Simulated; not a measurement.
Reaction: ICl (SMILES ClI) → Cl (doublet) + I (doublet) (the Cl-I bond breaks)
Each species at its own B3LYP-D3(BJ)/def2-TZVP minimum.

Quantity: bond dissociation energy (enthalpy at 298 K, B3LYP-D3(BJ) rigid-rotor harmonic-oscillator terms), in kJ/mol. Radicals and triplets start from unrestricted determinants; spin-orbit coupling is neglected. Cores are frozen in correlated methods (noble-gas shells, and filled d and f shells in the p block). Past Kr the def2 sets carry scalar-relativistic core potentials. CBS(X,Y): correlation extrapolated as X^-3, Hartree-Fock from the larger set. A bracket is a step between two methods taken in the basis named. Spin-orbit terms, left out, reach several kcal/mol for Br and I, and more for heavier atoms.

From measured enthalpies of formation at 298 K: 50.4 kcal/mol (Active Thermochemical Tables 1.112 (ions: stationary electron), as tabulated in the package chemicals). The calculations leave out spin-orbit terms.

### Question
What does PBE/def2-TZVPD give here, and how do the other levels compare?

### Answer
PBE gives 255.4 kJ/mol, 44.7 kJ/mol above the measured value. Distances of the others from it, without sign: B3LYP/def2-TZVPD 8.9; PBE0/def2-TZVPD 22.1; wB97M-V/def2-TZVPD 16.8; B2PLYP/def2-TZVPD 7.7; CCSD(T)/CBS(def2-TZVPP,def2-QZVPP) 23.7; CCSD(T)/CBS(def2-TZVPP,def2-QZVPP) + [CCSDT(Q) - CCSD(T)]/def2-TZVPP + [CCSDTQ - CCSDT(Q)]/def2-SVP 24.4 kJ/mol. These distances don't rank the levels. Spin-orbit coupling, left out here, lowers the free I atom (and, much less, Cl) more than the molecule, so it would lower every calculated bond energy by an amount comparable to the distances shown. A level that lies close to the measured value without it may owe this to cancellation.
